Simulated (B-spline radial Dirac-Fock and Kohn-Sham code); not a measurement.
The N5-O23O23 Auger spectrum of Db

System: the Db atom, configuration [Rn] 5f14 6d2 7s2 7p1 (an excited configuration).

These are calculated numbers from a radial finite-basis atomic code; the model is ΔSCF Dirac-Fock with Breit, self-energy and vacuum polarisation, finite nucleus, configuration average. The two-hole levels come from diagonalising the Coulomb interaction among the jj configurations; intensities are independent-particle Coulomb rates. Kinetic energies are from the vacuum level. No correlation. Open outer shells are spectators and are not coupled to the holes.

```csv
kinetic energy (eV),J,leading jj holes (weight),leading LS term (weight)
214.0,0,O2O2 (1.00),³P0 (0.65)
349.3,2,O2O3 (1.00),¹D2 (0.68)
352.6,1,O2O3 (1.00),³P1 (1.00)
478.4,0,O3O3 (1.00),¹S0 (0.65)
485.1,2,O3O3 (1.00),³P2 (0.68)
```

The intensity is shared as follows: 349.3 eV 67.4 %, 485.1 eV 17.9 %, 214.0 eV 9.1 %, 352.6 eV 3.2 %, 478.4 eV 2.3 %.

The strongest line, by its leading LS label ¹D2, lies at 349.3 eV. The mean weight of the leading component is 1.00 in jj and 0.73 in LS coupling, so jj labels describe these levels better.
